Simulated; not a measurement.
Reactions of FGeH3O2, SMILES `[OH][GeH]([OH])[F]`.

Calculated with an electronic-structure code (gas phase, PBE0-D4/def2-TZVP geometries, no zero-point term in ΔE). CCSD(T)/CBS adds triple-zeta CCSD(T) − MP2 to the extrapolated MP2 energy (def2 sets, frozen cores). This one scheme is used for every species, atoms too. Open shells (•) are unrestricted, without spin–orbit coupling. Spin–orbit coupling would lower the free atoms: a little for Cl. Bonds to Ge are less sure, by a few kJ/mol each and by 10 to 20 or more in all where they break to atoms, as the def2 sets lack core-valence functions. Scalar relativity is left out up to krypton. One conformer a species, not always the lowest.

```csv
reaction,MP2/CBS(def2) (kJ/mol),CCSD(T)/CBS(def2) (kJ/mol)
`[OH][GeH]([OH])[F]` + `[SiH3]Cl` → `[OH][GeH]([F])[SiH2]Cl` + H₂O,44,40
`[OH][GeH]([OH])[F]` + Cl• → `[OH][Ge]([OH])[F]`• + HCl,-72,-59
`[OH][GeH]([OH])[F]` + `[SiH3]`• → `[OH][Ge]([OH])[F]`• + SiH₄,-16,-16
`[OH][GeH]([OH])[F]` + SiH₄ → `[OH][GeH]([OH])[SiH3]` + H–F,75,73
`[OH][GeH]([OH])[F]` + CH₃NH₂ → `N[CH2][GeH]([OH])[F]` + H₂O,57,57
```

Largest T1 diagnostic: 0.015, for `[OH][Ge]([OH])[F]`•.

Wall times of runs on species here (2 to 11 atoms): PBE0-D4/def2-TZVP relaxation (12 runs), 0.65 to 45 s each; PBE0-D4/def2-TZVP vibrational analysis (10 runs), 0.8 s to 2.2 min each. They ran on 2 to 4 threads of various AMD EPYC, Arm Neoverse and Intel Xeon processors (where recorded). Some hosts were shared, and the program was a development build.
